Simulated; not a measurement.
The numbers below are computed, except where a source is named.
Kinetic energies: the exact non-interacting value of the Kohn-Sham orbitals and orbital-free approximations, as 100 (|E| - |E exact|)/|E exact|, negative where the magnitude is too small. Species: Sb3+ [Kr] 4d10 5s2; Rg [Rn] 5f14 6d10 7s1. Code: a radial shooting solver on a logarithmic mesh with Libxc functionals. Model: non-relativistic Kohn-Sham, exchange-only B88, spin-polarised, spherical densities, point nucleus. Every spin shell is full or empty, so the densities are truly spherical. Functionals are evaluated on that one density, not self-consistently.

| functional | Sb3+ | Rg |
|---|---|---|
| exact (hartree) | 6311.72 | 40076.4 |
| Thomas-Fermi | -5.26 | -4.14 |
| von Weizsacker | -58.70 | -68.31 |
| TF + vW | +36.04 | +27.55 |
| TF + vW/9 | -0.67 | -0.62 |
| TF + vW/5 | +3.00 | +2.20 |
| revAPBEK | +0.30 | +0.17 |
| Perdew 92 | -0.66 | -0.61 |
| Thakkar | -0.58 | -0.86 |
| PG1 | +14.97 | +10.94 |

Of two timed runs behind this, the shorter took 0.25 s of wall time and the longer 0.45 s, on one thread (processor not recorded).
